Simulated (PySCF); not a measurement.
Values are calculated unless marked as measured or tabulated.
**Si2GeBH8O5**

The system: Si2GeBH8O5, a small molecule (built as: Ge site whose three back bonds go to OSiH3, OSiH3, OB(OH)2); neutral, doublet. The structure, one conformer, was relaxed in the gas phase by PBE0-D3(BJ)/def2-SVP. No frequency run checks that it is a minimum.

SMILES: OB(O)[O][Ge]([O][SiH3])[O][SiH3]

```xyz
17

Ge    0.863   -0.117    0.011
O     0.869   -1.800   -0.526
Si    0.010   -3.147   -0.039
O     0.288    0.867   -1.341
Si    0.913    1.765   -2.598
O    -0.451   -0.099    1.229
B    -0.740    1.002    1.992
O     0.102    2.074    1.960
O    -1.851    1.026    2.780
H     0.258   -3.450    1.403
H     0.481   -4.293   -0.867
H    -1.456   -2.953   -0.249
H    -0.221    2.128   -3.494
H     1.926    0.980   -3.366
H     1.561    3.010   -2.087
H    -0.206    2.796    2.516
H    -2.357    0.212    2.696
```
(Å; atoms numbered from 1)

EPR values by unrestricted B3LYP, IGLO-III on B O Si, def2-TZVP-core on Ge, pcH-1 on H (-core: s and p functions uncontracted, three tight s functions added).

(1) Predict g and the largest hyperfine couplings. Where does the spin sit?

(2) How do the isotropic couplings move with BHandHLYP?

Answers

(1) g = 1.9955, 1.9971, 2.0025. The spin sits on Ge1 (69 %, bonded to 3 O) by Mulliken populations.
```tsv
atom	isotope	isotropic (MHz)	dipolar, principal values (MHz)
Ge1	73Ge	-516.3	-42.1, 20.7, 21.3
O2	17O	-81.3	-29.4, 14.6, 14.8
O4	17O	-48.5	-46.2, 23.0, 23.3
O6	17O	-30.2	-39.5, 19.5, 20.0
H13	1H	10.7	-1.4, -0.8, 2.1
Si3	29Si	-5.2	-5.2, 2.5, 2.7
```

(2) Ge1 -516.3 to -548.0 MHz, O2 -81.3 to -83.7 MHz, O4 -48.5 to -54.2 MHz, O6 -30.2 to -36.7 MHz.

Hyperfine couplings lack scalar relativity, which matters from Cu on.

Time and hardware: of two timed runs behind this (inputs of 17 atoms), the shorter took 9.1 min of wall time and the longer 9.7 min, on one thread of Intel Xeon Platinum 8259CL. The hosts were shared with other jobs, which can slow a run.
